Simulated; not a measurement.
The numbers below are computed, except where a source is named.
Valence configurations of Np IV (all share [Rn]). Level of theory: Dirac Kohn-Sham, PBE, spin-unpolarised, spherical densities, point nucleus; open shells are shared between the two j in proportion to 2j + 1 (a radial shooting solver on a logarithmic mesh with Libxc functionals). Energies are relative to 5f4; eigenvalues in eV.

valence      E (eV)  e(5f5/2)  e(5f7/2)  e(6d3/2)  e(6d5/2)  e(7p1/2)
5f4           0.000   -27.424   -26.420         -         -         -
5f3.5 6d0.5   2.453   -29.255   -28.213   -23.749   -22.842         -
5f3.5 7s0.5   2.754   -30.155   -29.109         -         -         -
5f3 6d1       5.465   -31.144   -30.064   -24.496   -23.543         -
5f3 7s1       6.440   -33.005   -31.915         -         -         -
5f3 7p1      12.688   -34.223   -33.128         -         -   -19.841
5f2 7s2      16.815   -39.003   -37.825         -         -         -
5f2 7s1 7p1  23.578   -40.212   -39.029         -         -   -21.256
5f2 7p2      30.360   -41.398   -40.211         -         -   -21.877
5f1 7p3      53.528   -48.847   -47.568         -         -   -23.745

NIST lists [Rn] 5f4 as the ground configuration; this level of theory agrees among the configurations tried. The energies are those of spherical spin-averaged densities, not of single terms.

Run times: 10 timed runs behind this took 0.28 to 0.31 s of wall time each (median 0.29 s), on one thread (processor not recorded).
